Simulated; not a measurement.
The numbers below are computed, except where a source is named.
Task: Lv, configuration [Rn] 5f14 6d10 7p6 (a chosen configuration; the ground configuration is not known). Code: a radial shooting solver on a logarithmic mesh with Libxc functionals. Model: scalar-relativistic Kohn-Sham, SCAN, spin-polarised, spherical densities, finite nucleus; meta-GGA in the generalised Kohn-Sham scheme; Fermi nuclear charge, rms radius 6.12 fm (estimated from 0.836 A^(1/3) + 0.57 fm). Some entries of the table are withheld. Estimate them.

orbital  occ.  eigenvalue (eV)  <1/r> (bohr^-1)
1s          2        -212200.2            206.4
2s          2        -44060.21            48.70
2p          6        -32179.07            32.98
3s          2        -11944.68            17.14
3p          6        -8786.277            12.94
3d         10        -7009.180            11.53
4s          2        -3496.142            7.444
4p          6        -2475.369            5.911
4d         10        -1797.646            5.259
4f         14        -1189.080              (1)
5s          2        -950.5993            3.528
5p          6        -609.2398            2.843
5d         10        -358.0380              (2)
6s          2        -194.8213            1.639
5f         14              (3)            2.023
6p          6              (4)            1.254
6d         10         -30.8607           0.9297
7p          6          -6.8655           0.4457

Result: 
(1) 4f <1/r> (bohr^-1): 4.879
(2) 5d <1/r> (bohr^-1): 2.440
(3) 5f eigenvalue (eV): -130.9519
(4) 6p eigenvalue (eV): -99.4075

The run behind this took 0.55 s (wall time) on one thread (processor not recorded).
